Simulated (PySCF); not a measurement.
# NMR parameters of Cu(acnac)(C2H4)

Cu(acnac)(C2H4), C7H12CuNO, point group C1.

Cartesian coordinates in Å; atom numbers follow the order of the lines, from 1:
```xyz
22

Cu   -0.700   -1.345    0.007
O     1.183   -0.947   -0.224
C     1.641    0.234   -0.192
C     3.133    0.367   -0.400
C     0.903    1.408    0.018
C    -0.492    1.497    0.223
C    -1.069    2.881    0.379
N    -1.305    0.463    0.253
H     3.352    1.003   -1.271
H     3.609    0.837    0.475
H     3.569   -0.627   -0.558
H     1.460    2.347    0.018
H    -0.418    3.516    0.996
H    -2.069    2.853    0.837
H    -1.157    3.364   -0.608
H    -2.271    0.733    0.411
C    -0.936   -3.329   -0.157
C    -2.159   -2.713    0.056
H    -0.608   -3.606   -1.164
H    -0.383   -3.792    0.666
H    -2.610   -2.687    1.054
H    -2.838   -2.501   -0.777
```

GIAO calculations in PySCF 2.14.0 with density-fitted response routines on the PBE0-D3(BJ)/def2-SVP structure: isolated species, non-relativistic, equivalent atoms averaged; basis pcSseg-1 (pcSseg-2 on Cu).

(1) Give the isotropic shieldings (ppm) with B3LYP, PBE, PBE0.

(2) And the chemical shifts, against references computed in the same way?

(3) Which part of the shielding of Cu1 depends on the functional?

(4) What couplings does PBE/pcJ-1 (pcSseg-1 on Cu) (without the spin–dipole term) give?

Answers

(1) 
| atoms | environment | B3LYP | PBE | PBE0 |
| --- | --- | --- | --- | --- |
| Cu1 | Cu bonded to 2 C, N, O | 114 | -71 | 133 |
| O2 | oxygen bonded to C, Cu | -9.2 | -10.9 | -2.8 |
| N8 | nitrogen bonded to C, Cu, H | 68.1 | 69.8 | 74.5 |
| C3 | carbon bonded to 2 C, O | -11.0 | -2.0 | -4.9 |
| C6 | carbon bonded to 2 C, N | 5.7 | 15.7 | 11.9 |
| C5 | carbon bonded to 2 C, H | 84.1 | 84.0 | 89.6 |
| C17/C18 | carbon bonded to C, Cu, 2 H | 101.2 | 106.2 | 106.6 |
| C7 | carbon bonded to C, 3 H | 148.0 | 148.9 | 153.6 |
| C4 | carbon bonded to C, 3 H | 149.2 | 150.2 | 154.7 |
| H16 | hydrogen on a nitrogen bonded to C, Cu | 25.55 | 25.19 | 25.43 |
| H12 | hydrogen on a carbon bonded to 2 C | 26.69 | 26.31 | 26.49 |
| H19/H20/H21/H22 | hydrogen on a carbon bonded to C, Cu | 27.54 | 27.38 | 27.38 |
| H9/H10/H11 | hydrogen on a carbon bonded to C | 29.31 | 29.12 | 29.19 |
| H13/H14/H15 | hydrogen on a carbon bonded to C | 29.51 | 29.32 | 29.39 |
| HOMO–LUMO gap (eV) | – | 4.99 | 3.43 | 5.39 |

(2) 
```tsv
atoms	nucleus, reference	B3LYP	PBE	PBE0
O2	¹⁷O, H2O	343.2	345.5	337.4
N8	¹⁵N, NH3	195.5	195.2	191.1
C3	¹³C, TMS	190.2	182.1	189.3
C6	¹³C, TMS	173.5	164.4	172.5
C5	¹³C, TMS	95.2	96.0	94.8
C17/C18	¹³C, TMS	78.1	73.9	77.8
C7	¹³C, TMS	31.2	31.1	30.8
C4	¹³C, TMS	30.0	29.8	29.7
H16	¹H, TMS	5.83	6.01	5.84
H12	¹H, TMS	4.69	4.89	4.77
H19/H20/H21/H22	¹H, TMS	3.85	3.82	3.89
H9/H10/H11	¹H, TMS	2.07	2.08	2.08
H13/H14/H15	¹H, TMS	1.87	1.88	1.88
```

(3) Diamagnetic: B3LYP 2414, PBE 2413, PBE0 2414 ppm; paramagnetic: B3LYP -2300, PBE -2484, PBE0 -2281 ppm. The diamagnetic part, set mainly by inner electrons, hardly moves; the paramagnetic part goes with low-lying magnetically allowed excitations and carries the spread.

(4) ¹J(C17,H19) = 151.9, ¹J(C5,H12) = 149.5, ¹J(C4,H9) = 121.6, ¹J(C7,H13) = 121.2, ¹J(N8,H16) = -65.5, ²J(H13,H14) = -13.7, ²J(H9,H10) = -13.6, ²J(C3,H12) = 4.8, ²J(C3,H9) = -4.3, ²J(C6,H13) = -3.9, ²J(C6,H16) = -3.7, ²J(C6,H12) = 3.5, ²J(C17,H21) = 2.1, ³J(H19,H21) = 13.7 Hz (averaged over equivalent pairs; isotopes ¹³C, ¹H, ¹⁵N).

Unscaled 17O shifts of doubly bonded oxygen tend to come out too high, by tens of ppm or more. Experimental scales use liquid or dissolved standards, which lie at an offset from isolated NH3 (liquid NH3: subtract about 20 ppm) and H2O (liquid H2O: subtract about 36 ppm). Unscaled 15N shifts of sp2 nitrogen often come out too high even then, by a few to some tens of ppm.

Wall time of the runs with 22 atoms in the input: B3LYP/pcSseg-1 Cu:pcSseg-2 NMR shielding, 55 s; PBE0/pcSseg-1 Cu:pcSseg-2 NMR shielding, 82 s; PBE/pcSseg-1 Cu:pcSseg-2 NMR shielding, 83 s; PBE/pcJ-1 Cu:pcSseg-1 indirect spin-spin coupling, 95 s. They ran on 2 threads of Intel Xeon Platinum 8559C. This isn't a like-for-like benchmark. The hosts were shared, so the times are rough.
